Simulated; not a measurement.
Starting geometry of a relaxation: BH3N (intended: SMILES [BH]N), torsions set: H3-B1-N2-H4 = 60 deg.

```xyz
5

B      0.7985    -0.5164     0.0172
N     -0.4835    -0.0260     0.0077
H      1.7283     0.1974    -0.0145
H     -0.8746     0.5438    -0.7363
H     -1.1687    -0.1988     0.7259
```
Charge 0, spin multiplicity 2.

### Question
What does the optimisation end at, by frozen-core MP2/def2-TZVP, unrestricted?

### Answer
After 8 energy evaluations the energy has fallen by 17.1 kcal/mol and the intended bonds are there. The end point (Cs): minimum. The set torsions now read 0°.

Final geometry:
```xyz
5

B      0.8131    -0.3428     0.3158
N     -0.5026    -0.0058     0.0588
H      1.7464     0.0903    -0.2843
H     -0.7775     0.6407    -0.6679
H     -1.2794    -0.3825     0.5776
```

At the end point <S²> of the reference = 0.76. Bonds are judged by distance (1.2 times the sum of covalent radii, 1.32 for bridging hydrogen, 1.5 where pieces are held stiffly; atoms across a flat four-ring of two O, N, S or halogen bridges, and doubly bridged s-block atoms, are not joined).
